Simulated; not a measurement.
Values are calculated unless marked as measured or tabulated.
He+, 1 electrons, occupied as 1s1 (the NIST ground configuration). Level of theory: scalar-relativistic Kohn-Sham, LDA (Slater exchange, Perdew-Wang correlation), spin-polarised, spherical densities, point nucleus; open shells are filled with parallel spins first (a radial shooting solver on a logarithmic mesh with Libxc functionals).

Radial electron density D(r) = 4 pi r^2 rho(r):

```
   r/bohr * D(r) (the largest magnitude, 1.05, reaches the edge; | marks zero)
  0.05023 |  *
  0.06086 |    *
  0.07434 |      *
   0.0908 |        *
     0.11 |            *
   0.1344 |                *
   0.1641 |                      *
   0.2005 |                            *
   0.2429 |                                   *
   0.2967 |                                           *
   0.3624 |                                                 *
   0.4426 |                                                     *
   0.5363 |                                                      *
    0.655 |                                                  *
      0.8 |                                          *
   0.9771 |                                *
    1.184 |                    *
    1.446 |           *
    1.766 |    *
     2.14 | *
    2.614 *
    3.193 *
      3.9 *
```

D(r) has 1 maximum, at r = 0.507 bohr.

The run behind this took 0.05 s of wall time on one thread (processor not recorded).
